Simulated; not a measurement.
The same path of H2 + H2O2Zn (7 atoms, charge 0, multiplicity 1) was run twice with different band settings. Lost on the way: H6–H7. Made: Zn1–H6, O2–H7.

Theory: RKS BLYP-D4/def2-SVP.

Relaxed end points:

```xyz
7
Properties=species:S:1:pos:R:3
Zn -0.505 -0.014 -0.171
O -0.258 0.345 1.574
H -0.475 -0.431 2.129
O -0.855 -0.180 -1.916
H -0.058 -0.465 -2.407
H 2.607 -0.822 1.844
H 1.923 -0.474 1.775
```

```xyz
7
Properties=species:S:1:pos:R:3
Zn 1.360 -0.314 0.024
O -0.075 0.073 1.718
H -0.685 -0.008 0.920
O -0.337 -0.468 -0.706
H -0.489 -0.270 -1.647
H 2.871 -0.331 0.267
H -0.266 -0.723 2.253
```

Common settings: movable images 5; climbing image yes; spring 5.0 eV/Å²; optimiser quadratic models (default); start path through a guess of the saddle point; iteration limit 60; end points relaxed.

| run | force threshold |
| --- | --- |
| 1 | 0.05 eV/Å |
| 2 | 0.2 eV/Å |

Q: What does each run give, and how far can it be trusted?

A: Run 1: converged after 18 iterations, highest image 0.840 eV above the first end. A vibrational analysis at the climbing image gives one clearly imaginary mode, 1091i cm⁻¹: a first-order saddle point.
Run 2: converged after 14 iterations, highest image 0.843 eV above the first end. The threshold of 0.2 eV/Å is loose, so the images may lie well off the minimum-energy path. Another band between the same ends (5 images) ends at a top of the same energy, where a vibrational analysis finds 1 clearly imaginary mode.
The orbitals stay closed-shell, which can raise the energy where a bond breaks towards radicals; this wasn't checked here.

Wall time of the runs: BLYP-D4/def2-SVP relaxation (2 runs, 7 atoms), 38 to 44 s each; BLYP-D4/def2-SVP vibrational analysis, 49 s; BLYP-D4/def2-SVP path search (2 runs, 7 atoms), 2.5 to 3.2 min each. They ran on one thread of Arm Neoverse V2. Launch command: `dft run input.yaml --threads 1 --pin off --max-ram 2048MiB --backend cpu --events-out ev --progress --plain --runs-dir out`. Each time covers all that its run computed. The hosts were shared, and the program was a development build.
